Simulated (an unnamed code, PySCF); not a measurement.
This triplet is an excited state, 1.58 eV above the relaxed singlet at the level frozen-core CCSD(T)/cc-pVTZ // PBE0-D3(BJ)/def2-TZVP (unnamed code).

These are PySCF with PBE-D3(BJ)/def2-TZVP // PBE0-D3(BJ)/def2-TZVP values and carry that method's errors.

```python
import json, numpy as np
from pyscf import gto, dft
from fastk import lowrank_exchange
atoms = """
C      1.958411    -0.117518     0.375106
N      0.835408     0.041537     0.060758
Ge    -0.827646     0.443849    -0.572797
H     -1.966172    -0.367868     0.090056
"""
def scf(charge, spin, dm0=None):
    mol = gto.M(atom=atoms, basis='def2-tzvp', ecp={}, charge=charge, spin=spin, verbose=4, max_memory=1890)
    mf = dft.KS(mol, xc='pbe').density_fit(auxbasis="def2-universal-jkfit")
    mf.disp = 'd3bj'
    mf.grids.level = 3
    mf.conv_tol = 1e-8
    mf.max_cycle = 60
    mf.kernel(dm0)
    if not mf.converged:
        mf = mf.newton().run(mf.mo_coeff, mf.mo_occ).undo_soscf()
    return mf
mf = scf(0, 2)
lowrank_exchange(mf)  # same exchange matrices as the stock routine, built faster for response steps
mo, _, stable, _ = mf.stability(return_status=True)
if not stable:
    mf.kernel(mf.make_rdm1(mo, mf.mo_occ))
e, occ = np.ravel(mf.mo_energy), np.ravel(mf.mo_occ)
ev = 27.211386245988
occupied, empty = np.sort(e[occ > 0]) * ev, np.sort(e[occ == 0]) * ev
print("highest occupied levels (eV):", np.round(occupied[-6:], 3))
print("lowest empty levels (eV):", np.round(empty[:6], 3))
res = dict(converged=bool(mf.converged), energy=mf.e_tot, dispersion=float(mf.get_dispersion()) if mf.do_disp() else 0.0, nlc=bool(mf.do_nlc()), nao=mf.mol.nao, cycles=mf.cycles,
           occupied=occupied[-8:].tolist(), empty=empty[:8].tolist(), dipole=mf.dip_moment().tolist(), s2=float(mf.spin_square()[0]),
           mulliken=mf.mulliken_pop(verbose=3)[1].tolist(), meta_lowdin=mf.mulliken_meta(verbose=3)[1].tolist())
res["spin_pop"] = mf.mulliken_spin_pop(verbose=3)[1].tolist()
json.dump(res, open("result.json", "w"))
```

Output (fastk is a local helper that only speeds up exchange builds; the second block of atomic charges is the meta-Löwdin one):

```
nuclear repulsion = 130.820345223057
number of shells = 42
number of NR pGTOs = 200
number of NR cGTOs = 116
basis = def2-tzvp
ecp = {}

******** <class 'pyscf.df.df_jk.DFUKS'> ********
method = DFUKS
initial guess = minao
damping factor = 0
level_shift factor = 0
DIIS = <class 'pyscf.scf.diis.CDIIS'>
diis_start_cycle = 1
diis_space = 8
diis_damp = 0
SCF conv_tol = 1e-08
SCF conv_tol_grad = None
SCF max_cycles = 60
direct_scf = False
number electrons alpha = 24  beta = 22
XC library pyscf.dft.libxc version 7.1.2
    S. Lehtola, C. Steigemann, M. J. T. Oliveira, and M. A. L. Marques,  SoftwareX 7, 1–5 (2018)
XC functionals = pbe
    J. P. Perdew, K. Burke, and M. Ernzerhof,  Phys. Rev. Lett. 77, 3865 (1996)
    J. P. Perdew, K. Burke, and M. Ernzerhof,  Phys. Rev. Lett. 78, 1396 (1997)
    J. P. Perdew, K. Burke, and M. Ernzerhof,  Phys. Rev. Lett. 77, 3865 (1996)
    J. P. Perdew, K. Burke, and M. Ernzerhof,  Phys. Rev. Lett. 78, 1396 (1997)
radial grids:
    Treutler-Ahlrichs [JCP 102, 346 (1995); DOI:10.1063/1.469408] (M4) radial grids

becke partition: Becke, JCP 88, 2547 (1988); DOI:10.1063/1.454033
grids dens level: 3
symmetrized grids: False
small_rho_cutoff = 0
tot grids = 58472
Calc dispersion correction with DFTD3.
Parameters: xc=pbe, version=d3bj, atm=False
init E= -2169.57411639906
  alpha nocc = 24  HOMO = -0.13843454582851  LUMO = -0.0669441304776712
  beta  nocc = 22  HOMO = -0.325139270517731  LUMO = -0.217003568684625

WARN: HOMO -0.13843454582851 >= LUMO -0.217003568684625

cycle= 1 E= -2169.84339694138  delta_E= -0.269  |g|= 0.659  |ddm|= 1.44
  alpha nocc = 24  HOMO = -0.16475055647194  LUMO = -0.033394754306858
  beta  nocc = 22  HOMO = -0.22185079040235  LUMO = -0.159670688872743
  HOMO = -0.164750556472  LUMO = -0.159670688873  gap/eV = 0.13823
cycle= 2 E= -2168.88911626949  delta_E= 0.954  |g|= 1.41  |ddm|= 1.46
  alpha nocc = 24  HOMO = -0.163308376457508  LUMO = -0.078904069723805
  beta  nocc = 22  HOMO = -0.336247772676536  LUMO = -0.18120556059894

WARN: HOMO -0.163308376457508 >= LUMO -0.18120556059894

cycle= 3 E= -2169.74196135677  delta_E= -0.853  |g|= 0.558  |ddm|= 1.49
  alpha nocc = 24  HOMO = -0.17039190760201  LUMO = -0.0393701810364359
  beta  nocc = 22  HOMO = -0.267061155689625  LUMO = -0.203335696908965

WARN: HOMO -0.17039190760201 >= LUMO -0.203335696908965

cycle= 4 E= -2169.93991383104  delta_E= -0.198  |g|= 0.124  |ddm|= 0.492
  alpha nocc = 24  HOMO = -0.1794792683704  LUMO = -0.0254701522080309
  beta  nocc = 22  HOMO = -0.258230931239062  LUMO = -0.210829232839771

WARN: HOMO -0.1794792683704 >= LUMO -0.210829232839771

cycle= 5 E= -2169.93658647306  delta_E= 0.00333  |g|= 0.163  |ddm|= 0.193
  alpha nocc = 24  HOMO = -0.184325572794705  LUMO = -0.0365479464683614
  beta  nocc = 22  HOMO = -0.267994621429175  LUMO = -0.213554168860973

WARN: HOMO -0.184325572794705 >= LUMO -0.213554168860973

cycle= 6 E= -2169.94846598681  delta_E= -0.0119  |g|= 0.0146  |ddm|=  0.1
  alpha nocc = 24  HOMO = -0.181517766359555  LUMO = -0.0352009047185025
  beta  nocc = 22  HOMO = -0.268827057403065  LUMO = -0.209025951971263

WARN: HOMO -0.181517766359555 >= LUMO -0.209025951971263

cycle= 7 E= -2169.94856776904  delta_E= -0.000102  |g|= 0.00578  |ddm|= 0.0232
  alpha nocc = 24  HOMO = -0.182113720698041  LUMO = -0.0351117663973734
  beta  nocc = 22  HOMO = -0.26902858521305  LUMO = -0.209373815501372

WARN: HOMO -0.182113720698041 >= LUMO -0.209373815501372

cycle= 8 E= -2169.94858845655  delta_E= -2.07e-05  |g|= 0.00214  |ddm|= 0.0083
  alpha nocc = 24  HOMO = -0.18229512300622  LUMO = -0.0351033104297308
  beta  nocc = 22  HOMO = -0.268917730089129  LUMO = -0.209528497703097

WARN: HOMO -0.18229512300622 >= LUMO -0.209528497703097

cycle= 9 E= -2169.94859260115  delta_E= -4.14e-06  |g|= 0.000393  |ddm|= 0.00317
  alpha nocc = 24  HOMO = -0.182315082670776  LUMO = -0.035094529273892
  beta  nocc = 22  HOMO = -0.268933301020674  LUMO = -0.209537826546018

WARN: HOMO -0.182315082670776 >= LUMO -0.209537826546018

cycle= 10 E= -2169.94859275765  delta_E= -1.57e-07  |g|= 0.000148  |ddm|= 0.000698
  alpha nocc = 24  HOMO = -0.182299824713375  LUMO = -0.0350924076054504
  beta  nocc = 22  HOMO = -0.268942064931984  LUMO = -0.209536425201456

WARN: HOMO -0.182299824713375 >= LUMO -0.209536425201456

cycle= 11 E= -2169.94859277581  delta_E= -1.82e-08  |g|= 5.93e-05  |ddm|= 0.000197
  alpha nocc = 24  HOMO = -0.182303449466936  LUMO = -0.0351069975174331
  beta  nocc = 22  HOMO = -0.268962149437776  LUMO = -0.2095409327707

WARN: HOMO -0.182303449466936 >= LUMO -0.2095409327707

cycle= 12 E= -2169.94859277892  delta_E= -3.11e-09  |g|= 3.63e-05  |ddm|= 0.000109
  alpha nocc = 24  HOMO = -0.182299294571322  LUMO = -0.0350940264004889
  beta  nocc = 22  HOMO = -0.268942710007387  LUMO = -0.209536947667161

WARN: HOMO -0.182299294571322 >= LUMO -0.209536947667161

Extra cycle  E= -2169.94859277647  delta_E= 2.46e-09  |g|= 7.49e-05  |ddm|= 0.000113
converged SCF energy = -2169.94859277647  <S^2> = 2.0036687  2S+1 = 3.0024448
uhf_internal: lowest eigs of H = [0.26054985 0.26403988 0.2687399 ]
<class 'pyscf.df.df_jk.DFUKS'> wavefunction is stable in the internal stability analysis
highest occupied levels (eV): [-9.414 -9.33  -7.672 -7.318 -7.18  -4.961]
lowest empty levels (eV): [-5.702 -3.33  -1.368 -0.955 -0.873 -0.609]
Calc dispersion correction with DFTD3.
Parameters: xc=pbe, version=d3bj, atm=False
Dipole moment(X, Y, Z, Debye): -3.25475,  0.57772, -1.02856
 ** Mulliken atomic charges   ( Nelec_alpha | Nelec_beta ) **
charge of  0C =     -0.20736  (     3.21019      2.99717 )
charge of  1N =     -0.02055  (     3.49896      3.52158 )
charge of  2Ge =      0.13474  (    16.74349     15.12177 )
charge of  3H =      0.09317  (     0.54735      0.35948 )
 ** Mulliken pop alpha/beta on meta-lowdin orthogonal AOs **
 ** Mulliken atomic charges   ( Nelec_alpha | Nelec_beta ) **
charge of  0C =     -0.08653  (     3.15115      2.93538 )
charge of  1N =     -0.22582  (     3.61010      3.61572 )
charge of  2Ge =      0.28110  (    16.67760     15.04130 )
charge of  3H =      0.03125  (     0.56115      0.40761 )
 ** Mulliken Spin Density (per atom)  **
spin density of  0 C =      0.21303
spin density of  1 N =     -0.02262
spin density of  2 Ge =      1.62172
spin density of  3 H =      0.18787
```

Cost: about 2.3 core-minutes (a rough figure).
